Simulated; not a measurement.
Consider the redistribution: `O/C=N/BF` + `[GaH2][AsH2]` → `FB[AsH2]` + `O/C=[N]/[GaH2]`.

Program: an electronic-structure code. Geometries: PBE0-D4/def2-TZVP. ΔE: electronic, gas phase. CBS: MP2 limit from def2 TZ/QZ plus the TZ coupled-cluster correction, frozen cores. Double bonds are as drawn, so ΔE can hold a change between cis and trans. DFT in def2-TZVPP. B3LYP here is the variant with VWN-RPA as its local correlation; programs differ in this. For As, Ga outer-core shells are correlated without core-valence functions, which leaves a few kJ/mol of doubt a bond. Scalar relativity is left out up to krypton. Each species was taken in one conformer, which may not be the lowest.

**Question.** Is it downhill or uphill in electronic energy at CCSD(T)/CBS, and by how much? (An estimate is asked.)

**Answer.** The calculation gave: Uphill: ΔE = +101.3 kJ/mol.

**Question.** What do these levels give: PBE0-D4, B3LYP-D4, PBE, CAM-B3LYP, CCSD(T)/def2-TZVPP, MP2/CBS(def2)? (An estimate is asked.)

**Answer.** Computed: PBE0-D4 114.7, B3LYP-D4 113.4, PBE 112.0, CAM-B3LYP 111.5, CCSD(T)/def2-TZVPP 100.3, MP2/CBS(def2) 101.1 kJ/mol.

**Question.** What do rigid-rotor, harmonic-oscillator terms from PBE0-D4/def2-TZVP frequencies (298.15 K, 1 bar) make of the CCSD(T)/CBS value? (Estimate.)

**Answer.** The program gave: ΔZPE = -2.4 kJ/mol, ΔH = +98.9 kJ/mol, ΔS = 0 J/(mol·K), ΔG = +98.7 kJ/mol.

Largest T1 diagnostic among the species: 0.016.

Leaving LDA and LC-ωPBE aside and taking each functional with its dispersion term where it has one, the values, not all of them listed here, spread over 11.7 kJ/mol, from ωB97X-V to BHLYP-D4. LDA lies +4.5 kJ/mol from PBE without D4. At CCSD(T), def2-SVP lies +5.9 kJ/mol from the extrapolated value and def2-TZVPP −0.9 kJ/mol. From PBE to PBE0 (25 % exact exchange), in def2-TZVPP and without D4, ΔE moves by +3.1 kJ/mol.

Wall-clock times of runs on species here (6 to 8 atoms): LC-wPBE/def2-TZVPP single point (4 runs), 1.2 to 2.1 s each; BHLYP-D4/def2-TZVPP single point (4 runs), 1.4 to 2.3 s each; B3LYP-D4/def2-TZVPP single point (4 runs), 2 to 2.9 s each; wB97X-V/def2-TZVPP single point (4 runs), 3.3 to 7 s each; PBE0-D4/def2-TZVP relaxation (4 runs), 14 to 40 s each; PBE0-D4/def2-TZVP vibrational analysis (4 runs), 47 to 85 s each. They ran on 2 threads of various AMD EPYC and Arm Neoverse processors. The hosts were shared with other jobs. The program was a development build.
